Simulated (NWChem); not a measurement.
Species: AlH2OF3; SMILES of its parts O.[F][Al]([F])[F]

```xyz
7

Al     0.1750    -0.0559    -0.1837
F      1.7906    -0.4233    -0.1562
F     -0.8991    -1.3062    -0.4367
F     -0.2661     1.4628    -0.7124
O     -0.3672     0.2512     1.6627
H     -0.7216     1.1480     1.7595
H     -1.0681    -0.3706     1.9101
```
Atoms are numbered in this order, from 1.

Program: NWChem. Pople sets run with spherical d functions. Structure relaxed at the PBE0/def2-SVP level. Atomic charges in e: unrestrained fits to the electrostatic potential beside Mulliken populations; buried atoms are poorly determined by the fit.

What does the run give for Hartree-Fock/6-31G*? Quantities: ESP Al1; Mulliken Al1; ESP F2; Mulliken F2; ESP F3; Mulliken F3; ESP F4; Mulliken F4; ESP O5; Mulliken O5; relative RMS misfit of the potential (%).


- ESP Al1 = 1.47
- Mulliken Al1 = 1.69
- ESP F2 = -0.53
- Mulliken F2 = -0.61
- ESP F3 = -0.56
- Mulliken F3 = -0.62
- ESP F4 = -0.56
- Mulliken F4 = -0.62
- ESP O5 = -0.75
- Mulliken O5 = -0.92
- relative RMS misfit of the potential (%) = 8
